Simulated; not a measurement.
Reactions of CH9NSSi2 (`NC[SiH]([SiH3])S`).

Gas-phase electronic energies from the program, PBE0-D4/def2-TZVP geometries. CCSD(T)/CBS is the MP2 limit (def2-TZVPP, def2-QZVPP) plus CCSD(T) − MP2 in def2-TZVPP, frozen cores. This one scheme is used for every species. Functionals use def2-TZVPP. Triplets are unrestricted, without spin–orbit coupling. For As outer-core shells are correlated without core-valence functions, which leaves a few kJ/mol of doubt a bond. Scalar relativity is left out up to krypton. One conformer a species, not always the lowest.

```json
{"reaction": "`NC[SiH]([SiH3])S` → `[CH2]` (triplet) + `N[SiH]([SiH3])S`", "HF/CBS(def2) (eV)": "1.88", "ωB97M-V (eV)": "3.55", "MP2/CBS(def2) (eV)": "3.60", "CCSD/CBS(def2) (eV)": "3.37"}
{"reaction": "`NC[SiH]([SiH3])S` + `CO[SiH2]Cl` → `NC[SiH2]S` + `[SiH3]CO[SiH2]Cl`", "HF/CBS(def2) (eV)": "0.11", "ωB97M-V (eV)": "0.19", "MP2/CBS(def2) (eV)": "0.22", "CCSD/CBS(def2) (eV)": "0.22"}
{"reaction": "`NC[SiH]([SiH3])S` + `OCO` → `OC(O)[SiH3]` + `NC[SiH2]S`", "HF/CBS(def2) (eV)": "0.28", "ωB97M-V (eV)": "0.31", "MP2/CBS(def2) (eV)": "0.35", "CCSD/CBS(def2) (eV)": "0.36"}
{"reaction": "`NC[SiH]([SiH3])S` + `CS[AsH2]` → `[SiH3][SiH](S)[AsH2]` + `CSCN`", "HF/CBS(def2) (eV)": "0.08", "ωB97M-V (eV)": "0.03", "MP2/CBS(def2) (eV)": "-0.03", "CCSD/CBS(def2) (eV)": "0.00"}
{"reaction": "`NC[SiH]([SiH3])S` → `NC[SiH2]S[SiH3]`", "HF/CBS(def2) (eV)": "-0.65", "ωB97M-V (eV)": "-0.62", "MP2/CBS(def2) (eV)": "-0.69", "CCSD/CBS(def2) (eV)": "-0.59"}
{"reaction": "`NC[SiH]([SiH3])S` + H–F → `F[SiH]([SiH3])S` + CH₃NH₂", "HF/CBS(def2) (eV)": "-1.79", "ωB97M-V (eV)": "-1.45", "MP2/CBS(def2) (eV)": "-1.38", "CCSD/CBS(def2) (eV)": "-1.46"}
{"reaction": "`NC[SiH]([SiH3])S` → `N[SiH2]CS[SiH3]`", "HF/CBS(def2) (eV)": "-0.95", "ωB97M-V (eV)": "-0.82", "MP2/CBS(def2) (eV)": "-0.93", "CCSD/CBS(def2) (eV)": "-0.83"}
{"reaction": "`NC[SiH]([SiH3])S` + CH₃OH → `CO[SiH]([SiH3])S` + CH₃NH₂", "HF/CBS(def2) (eV)": "-1.31", "ωB97M-V (eV)": "-1.09", "MP2/CBS(def2) (eV)": "-1.11", "CCSD/CBS(def2) (eV)": "-1.12"}
{"reaction": "`NC[SiH]([SiH3])S` → `NC[SiH2]S` + `[SiH2]`", "HF/CBS(def2) (eV)": "2.15", "ωB97M-V (eV)": "2.42", "MP2/CBS(def2) (eV)": "2.67", "CCSD/CBS(def2) (eV)": "2.43"}
{"reaction": "`NC[SiH]([SiH3])S` + `[AsH3]` → `[SiH3][SiH](S)[AsH2]` + CH₃NH₂", "HF/CBS(def2) (eV)": "-0.44", "ωB97M-V (eV)": "-0.39", "MP2/CBS(def2) (eV)": "-0.50", "CCSD/CBS(def2) (eV)": "-0.46"}
```

Q: Give the CCSD(T)/CBS values in the same order. (Estimate.)

A: The calculation gave: 3.50, 0.24, 0.37, -0.02, -0.59, -1.41, -0.81, -1.10, 2.50, -0.46 eV.

Largest T1 diagnostic: 0.014, for `[SiH2]`.

Wall-clock times of runs on species here (2 to 14 atoms): PBE0-D4/def2-TZVPP single point (20 runs), 0.15 to 14 s each on 2 to 4 threads, plus one NVIDIA H100 GPU for 3 of the runs; CCSD(T)/def2-QZVPP single point (6 runs), 0.75 s to 2.5 min each on 2 threads, plus one NVIDIA H100 GPU for one of the runs; MP2/def2-QZVPP single point (14 runs), 3.6 to 96 s each on 2 to 4 threads, plus one NVIDIA H100 GPU for 3 of the runs; PBE0-D4/def2-TZVP vibrational analysis (13 runs), 0.9 s to 10 min each on 2 to 4 threads. They ran on various AMD EPYC, Arm Neoverse and Intel Xeon processors (where recorded). Some hosts and some GPUs were shared with other jobs. The program was a development build.
